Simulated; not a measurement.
Compare A (`C#C[SiH2][SiH2]C`) with its isomer B (`C#C[SiH2]C[SiH3]`).

Program: an electronic-structure code. Geometries: PBE0-D4/def2-TZVP. ΔE: electronic, gas phase. CBS: MP2 limit from def2 TZ/QZ plus the TZ coupled-cluster correction, frozen cores. Functionals use def2-TZVPP. B3LYP here is the variant with VWN-RPA as its local correlation; programs differ in this. One conformer a species, not always the lowest.

**Question.** Which is lower in electronic energy at CCSD(T)/CBS, and by how much? (An estimate is asked.)

**Answer.** The program gave: B, by 6.1 kJ/mol.

**Question.** Give E(B) − E(A) in kJ/mol with CCSD/def2-TZVPP, PBE0-D4, B2PLYP, MP2/def2-TZVPP, r2SCAN-D4, ωB97M-V, B3LYP-D4. (An estimate is asked.)

**Answer.** The calculation gave: CCSD/def2-TZVPP -7.2, PBE0-D4 4.5, B2PLYP -5.3, MP2/def2-TZVPP -11.7, r2SCAN-D4 0.4, ωB97M-V -9.2, B3LYP-D4 -1.2. The order is the other way round with PBE0-D4.

Largest T1 diagnostic: 0.012.

From PBE to PBE0 (25 % exact exchange), in def2-TZVPP and without D4, E(B) − E(A) moves by −4.4 kJ/mol.

Wall times of runs on species here (13 atoms): PBE0-D4/def2-TZVPP single point (2 runs), 3.7 s each; CCSD(T)/def2-TZVPP single point (2 runs), 2.6 to 3.5 min each. They ran on 4 threads of AMD EPYC 7B13 or Arm Neoverse V1. The hosts were shared, and the program was a development build.
